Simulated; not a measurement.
Reactions of `FC(S)[TeH]`.

Calculated with an electronic-structure code (gas phase, PBE0-D4/def2-TZVP geometries, no zero-point term in ΔE). CBS: MP2 limit from def2 TZ/QZ plus the TZ coupled-cluster correction, frozen cores. This one scheme is used for every species, atoms too. Functionals use def2-TZVPP. B3LYP here is the variant with VWN-RPA as its local correlation; programs differ in this. No spin–orbit coupling; open shells (•) take unrestricted orbitals. Spin–orbit coupling would lower the free atoms: a little for C, F, S; strongly for Te. def2 core potentials past Kr. Bonds to Te are less sure, by a few kJ/mol each and by 10 to 20 or more in all where they break to atoms, as the def2 sets lack core-valence functions. Each species was taken in one conformer, which may not be the lowest. Close contacts that the SMILES don't draw, and that count in the energies: S···B 2.15 Å in `BCC(F)S`.

| reaction | CCSD/CBS(def2) (eV) | B3LYP-D4 (eV) | r2SCAN-D4 (eV) | CCSD(T)/CBS(def2) (eV) |
| --- | --- | --- | --- | --- |
| `FC(S)[TeH]` + H₂ → `SC[TeH]` + H–F | -1.26 | -1.06 | -1.01 | -1.22 |
| `FC(S)[TeH]` → C• + F• + 3 H• + S• + Te• | 21.28 | 21.58 | 21.73 | 21.81 |
| `FC(S)[TeH]` + `CNC` → `CNC[TeH]` + `FCS` | -0.16 | -0.13 | -0.12 | -0.14 |
| `FC(S)[TeH]` + `NC1=NC1F` → `FC1N=C1[TeH]` + `NC(F)S` | 0.04 | 0.09 | 0.07 | 0.03 |
| `FC(S)[TeH]` + H₂ → `FC[TeH]` + H₂S | -0.80 | -0.73 | -0.70 | -0.72 |
| `FC(S)[TeH]` + `C=CCS` → `C=CC[TeH]` + `FC(S)S` | -0.10 | -0.09 | -0.11 | -0.10 |
| `FC(S)[TeH]` + PH₃ → `P[TeH]` + `FCS` | -0.84 | -0.83 | -0.85 | -0.81 |
| `FC(S)[TeH]` + `BC` → `BCC(F)S` + H₂Te | -0.20 | -0.19 | -0.38 | -0.25 |
| `FC(S)[TeH]` + `COC=S` → `COC(=S)[TeH]` + `FCS` | -0.20 | -0.27 | -0.31 | -0.24 |
| `FC(S)[TeH]` + `COCF` → `COC(F)[TeH]` + `FCS` | 0.04 | 0.02 | 0.00 | 0.04 |

Largest T1 diagnostic: 0.017, for `COC=S`.

Wall-clock times of runs on species here (2 to 11 atoms): PBE0-D4/def2-TZVPP single point (24 runs), 0.05 to 3.9 s each; B3LYP-D4/def2-TZVPP single point (24 runs), 0.1 to 6 s each; r2SCAN-D4/def2-TZVPP single point (24 runs), 0.2 to 7 s each; PBE0-D4/def2-TZVP relaxation (24 runs), 0.15 to 54 s each; CCSD(T)/def2-TZVPP single point (24 runs), 0.1 s to 4.4 min each; PBE0-D4/def2-TZVP vibrational analysis (22 runs), 0.15 s to 2.5 min each. They ran on 2 to 4 threads of various Arm Neoverse and Intel Xeon processors (where recorded). Some hosts were shared, and the program was a development build.
